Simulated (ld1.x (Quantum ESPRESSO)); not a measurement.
silicon (Si) PAW: all-electron and pseudo phase curves

ld1.x (Quantum ESPRESSO) 7.5 input, shortened:

```
&input
   title='Si', zed=14., rel=1, dft='PZ', iswitch=3,
   config='[Ne] 3s2 3p2 3d-2'
 /
 &inputp
   pseudotype=3, lpaw=.true., tm=.true., lloc=-1, rcloc=0.80,
   nlcc=.false.,
   which_augfun='BESSEL', rmatch_augfun=0.70
 /
5
2S  1  0   2.00   0.00  0.85  1.10  0.0
3S  2  0   2.00   0.00  0.85  1.10  0.0
2P  2  1   6.00   0.00  0.80  0.90  0.0
3P  3  1   2.00   0.00  0.80  0.90  0.0
3D  3  2  -2.00   0.20  0.75  0.95  0.0
 &test
   configts(1)='2s2 2p6 3s2 3p2'
 /
```

The phase is arctan(r·u′/u) with u = r·R(r), unwrapped; energies in Ry, scanned from -12 to 5 Ry. A pole is an energy at which the radial function vanishes at the test radius. The pseudo phase is shifted by a multiple of π to meet the all-electron one at the reference energy, and phase errors are pseudo minus all-electron; the curves can meet again beyond the range given. Levels narrower than the energy grid can be missing from the lists of poles.

```json
{"channel": "s", "radius (bohr)": "1.20", "reference energy (Ry)": "-0.80", "poles, all-electron": "-9.52", "poles, pseudo": "-9.52", "unbroken range about the reference energy with phases within 0.05 rad": "the whole range", "phase error 1 Ry above the reference energy (rad)": "+0.000"}
{"channel": "p", "radius (bohr)": "1.20", "reference energy (Ry)": "-0.31", "poles, all-electron": "-6.38", "poles, pseudo": "-6.38", "unbroken range about the reference energy with phases within 0.05 rad": "the whole range", "phase error 1 Ry above the reference energy (rad)": "-0.000"}
{"channel": "d", "radius (bohr)": "1.20", "reference energy (Ry)": "0.20", "poles, all-electron": "none", "poles, pseudo": "none", "unbroken range about the reference energy with phases within 0.05 rad": "the whole range", "phase error 1 Ry above the reference energy (rad)": "+0.000"}
```

The ghost test of this file was not conclusive. Its overlap operator is not positive definite in a basis up to 400 Ry (lowest eigenvalue s -0.16), so the file is unfit for use: the generalised eigenproblem breaks down once the basis is large enough, and its test numbers describe a broken file.

Phases in the d channel:

```
E (Ry)  all-electron  pseudo
-12.00         1.338   1.338
-11.76         1.336   1.336
-11.52         1.333   1.333
-11.28         1.331   1.331
-11.04         1.329   1.329
-10.80         1.326   1.326
-10.56         1.324   1.324
-10.32         1.321   1.321
-10.08         1.319   1.319
 -9.84         1.316   1.316
 -9.60         1.313   1.313
 -9.36         1.310   1.310
 -9.12         1.307   1.307
 -8.88         1.304   1.304
 -8.64         1.301   1.301
 -8.40         1.298   1.298
 -8.16         1.294   1.294
 -7.92         1.291   1.291
 -7.68         1.287   1.287
 -7.44         1.283   1.283
 -7.20         1.279   1.279
 -6.96         1.275   1.275
 -6.72         1.271   1.271
 -6.48         1.266   1.266
 -6.24         1.262   1.262
 -6.00         1.257   1.257
 -5.76         1.251   1.252
 -5.52         1.246   1.246
 -5.28         1.240   1.240
 -5.04         1.235   1.235
 -4.80         1.228   1.228
 -4.56         1.222   1.222
 -4.32         1.215   1.215
 -4.08         1.208   1.208
 -3.84         1.200   1.200
 -3.60         1.192   1.192
 -3.36         1.183   1.183
 -3.12         1.174   1.174
 -2.88         1.164   1.164
 -2.64         1.154   1.154
 -2.40         1.143   1.143
 -2.16         1.131   1.131
 -1.92         1.118   1.118
 -1.68         1.104   1.104
 -1.44         1.089   1.089
 -1.20         1.073   1.073
 -0.96         1.055   1.055
 -0.72         1.036   1.036
 -0.48         1.014   1.015
 -0.24         0.991   0.991
  0.00         0.965   0.965
  0.24         0.937   0.937
  0.48         0.905   0.905
  0.72         0.869   0.869
  0.96         0.829   0.829
  1.20         0.783   0.783
  1.44         0.731   0.731
  1.68         0.672   0.672
  1.92         0.605   0.605
  2.16         0.528   0.528
  2.40         0.440   0.440
  2.64         0.340   0.341
  2.88         0.229   0.230
  3.12         0.107   0.109
  3.36        -0.024  -0.022
  3.60        -0.159  -0.157
  3.84        -0.295  -0.292
  4.08        -0.426  -0.423
  4.32        -0.548  -0.545
  4.56        -0.660  -0.657
  4.80        -0.761  -0.757
```

The run behind this took 1.7 s on one thread (processor not recorded).
